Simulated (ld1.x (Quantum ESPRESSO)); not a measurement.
Scattering properties, PAW potential for curium

* Element: Cm (Z = 96)
* Generator: ld1.x (Quantum ESPRESSO) 7.5
* Type: PAW
* Functional: PW91
* Relativity: non-relativistic
* Frozen core: [Xe] 4f14 5d10
* Valence charge: 18
* Reference configuration: 5f7 6s2 6p6 6d1 7s2 7p0
* Partial waves: 6s (bound): rcut 2.00, rcutus 2.40 bohr; 7s (bound): rcut 2.00, rcutus 2.40 bohr; 6p (bound): rcut 2.35, rcutus 2.85 bohr; 7p (bound, empty): rcut 2.35, rcutus 2.85 bohr; 6d (bound): rcut 3.25, rcutus 4.35 bohr; 6d channel at 2.2 Ry: rcut 3.25, rcutus 4.35 bohr; 5f (bound): rcut 1.35, rcutus 1.50 bohr; 5f channel at -0.65 Ry: rcut 1.35, rcutus 1.50 bohr
* Local potential: all-electron potential smoothed inside 4.15 bohr (lloc = -1)
* Core correction: a·sin(br)/r model core, default radius (core density twice the valence density)
* Augmentation charge: PSQ, radius 1.10 bohr

The phase is arctan(r·u′/u) with u = r·R(r), unwrapped; energies in Ry, scanned from -5 to 5 Ry. A pole is an energy at which the radial function vanishes at the test radius. The pseudo phase is shifted by a multiple of π to meet the all-electron one at the reference energy, and phase errors are pseudo minus all-electron; the curves can meet again beyond the range given. Levels narrower than the energy grid can be missing from the lists of poles.

```tsv
channel	radius (bohr)	reference energy (Ry)	poles, all-electron	poles, pseudo	unbroken range about the reference energy with phases within 0.05 rad	phase error 1 Ry above the reference energy (rad)
s	4.67	-0.26	-2.91, 0.27, 3.09	-2.91, 0.28, 3.35	below 1.2	+0.006
p	4.67	-0.11	-1.79, 0.75, 3.72	-1.79, 0.76, 4.12	below 1.7	+0.004
d	4.67	-0.27	-0.17, 1.78	-0.17, 1.79	below 0.4	+0.210
f	4.67	-1.09	-1.09, 1.26, 3.59	-1.09, 1.34, 4.48	below 0.5	+0.000
```

Phases in the f channel:

```csv
E (Ry),all-electron,pseudo
-5.00,1.477,1.477
-4.48,1.472,1.472
-3.96,1.466,1.466
-3.44,1.459,1.459
-2.92,1.450,1.450
-2.40,1.438,1.438
-1.88,1.423,1.423
-1.36,1.400,1.400
-0.84,-1.776,-1.776
-0.32,-1.850,-1.850
0.20,-2.113,-2.110
0.72,-4.240,-4.201
1.24,-4.705,-4.679
1.76,-4.897,-4.827
2.28,-6.404,-5.099
2.80,-7.692,-7.251
3.32,-7.817,-7.700
3.84,-7.883,-7.796
4.36,-7.956,-7.845
4.88,-8.161,-7.883
```

The run behind this needed 2.5 s of wall time on one thread (processor not recorded).
